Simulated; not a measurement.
Ge4+, configuration [Ne] 3s1 3p6 3d10 4d1 (not the ground configuration). Method: Dirac Kohn-Sham, PBE, spin-unpolarised, spherical densities, point nucleus; open shells fill j = l - 1/2 first; computed with a radial shooting solver on a logarithmic mesh with Libxc functionals.

Radial electron density D(r) = 4 pi r^2 rho(r):

```
   r/bohr * D(r) (the largest magnitude, 45, reaches the edge; | marks zero)
 0.002365 | *
 0.003104 |  *
 0.004074 |    *
 0.005348 |       *
 0.007019 |           *
 0.009213 |                 *
  0.01209 |                        *
  0.01587 |                                *
  0.02083 |                                        *
  0.02735 |                                              *
   0.0359 |                                               *
  0.04712 |                                           *
  0.06185 |                                       *
  0.08118 |                                       *
   0.1066 |                                               *
   0.1387 |                                                      *
   0.1821 |                                                   *
    0.239 |                                     *
   0.3138 |                            *
   0.4118 |                              *
   0.5406 |                                 *
   0.7096 |                         *
   0.9314 |            *
    1.222 |    *
    1.605 |*
    2.106 |*
    2.765 |*
    3.629 *
    4.763 *
    6.252 *
```

D(r) has 3 maxima, at r = 0.0331, 0.149, 0.511 bohr, and minima at 0.0697, 0.332 bohr, inside which lie 2.09, 11.13 electrons.

The calculation behind this took 0.09 s on one thread (processor not recorded).
